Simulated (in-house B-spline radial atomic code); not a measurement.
Radial electron density of the bohrium ion Bh²⁺, [Rn] 5f14 (6d3/2)4 7s1. Computed with an all-electron radial atomic-structure program (B-spline basis): Dirac-Hartree-Fock, average of the jj configuration, Fermi nucleus of rms radius 5.97332 fm.

Columns: r (bohr), 4πr²n(r) (electrons per bohr), bar.

```
0.000187    6.649 #
0.000235    9.228 ##
0.000296    12.66 ###
0.000373    17.13 ###
0.000469    22.88 #####
0.000591    30.28 ######
0.000744    39.62 ########
0.000936    51.17 ##########
 0.00118     65.4 #############
 0.00148    81.88 #################
 0.00187    101.4 #####################
 0.00235    122.1 #########################
 0.00296    143.4 #############################
 0.00373    162.9 #################################
 0.00469    177.6 ####################################
  0.0059      185 ######################################
 0.00743    183.2 #####################################
 0.00936    173.6 ###################################
  0.0118    161.8 #################################
  0.0148    157.1 ################################
  0.0187    167.1 ##################################
  0.0235    190.1 #######################################
  0.0296    211.4 ###########################################
  0.0372    211.6 ###########################################
  0.0469    190.3 #######################################
   0.059    176.4 ####################################
  0.0743    194.2 ########################################
  0.0935    216.2 ############################################
   0.118    194.1 ########################################
   0.148    152.4 ###############################
   0.186    152.1 ###############################
   0.235    166.2 ##################################
   0.295    128.6 ##########################
   0.372    76.03 ###############
   0.468    64.02 #############
   0.589     63.1 #############
   0.742    47.59 ##########
   0.934    30.55 ######
    1.18    18.85 ####
    1.48    10.83 ##
    1.86    5.512 #
    2.35    2.569 #
    2.95    1.093 
    3.72   0.3425 
    4.68  0.06722 
    5.89 0.006818 
    7.41 0.0002985 
    9.33 4.416e-06
```

On this grid the curve has 4 maxima, near 0.0059, 0.0372, 0.0935, 0.235 bohr.

The 7s1/2 radial function P(r) = rR(r), positive near the nucleus, with its small component Q(r) (sign convention: Q ≈ (P' + κP/r)/2c):

| r (bohr) | P | Q |
| --- | --- | --- |
| 0.000187 | 0.01633 | -0.006176 |
| 0.000296 | 0.02209 | -0.009448 |
| 0.000469 | 0.02924 | -0.01338 |
| 0.000744 | 0.03785 | -0.01812 |
| 0.00118 | 0.04755 | -0.02374 |
| 0.00187 | 0.05704 | -0.02999 |
| 0.00296 | 0.06329 | -0.03609 |
| 0.00469 | 0.06055 | -0.04034 |
| 0.00743 | 0.04028 | -0.03961 |
| 0.0118 | -0.004752 | -0.02987 |
| 0.0187 | -0.06445 | -0.009398 |
| 0.0296 | -0.09028 | 0.01457 |
| 0.0469 | -0.01248 | 0.02253 |
| 0.0743 | 0.1176 | 0.001981 |
| 0.118 | 0.03858 | -0.01652 |
| 0.186 | -0.1726 | 0.001078 |
| 0.295 | 0.06421 | 0.01033 |
| 0.468 | 0.1945 | -0.006869 |
| 0.742 | -0.3107 | -0.002294 |
| 1.18 | -0.1109 | 0.004977 |
| 1.86 | 0.5924 | 0.0009244 |
| 2.95 | 0.6387 | -0.001714 |
| 4.68 | 0.205 | -0.0007784 |
| 7.41 | 0.01522 | -6.53e-05 |

The run behind this took 1.5 s on one thread (processor not recorded).
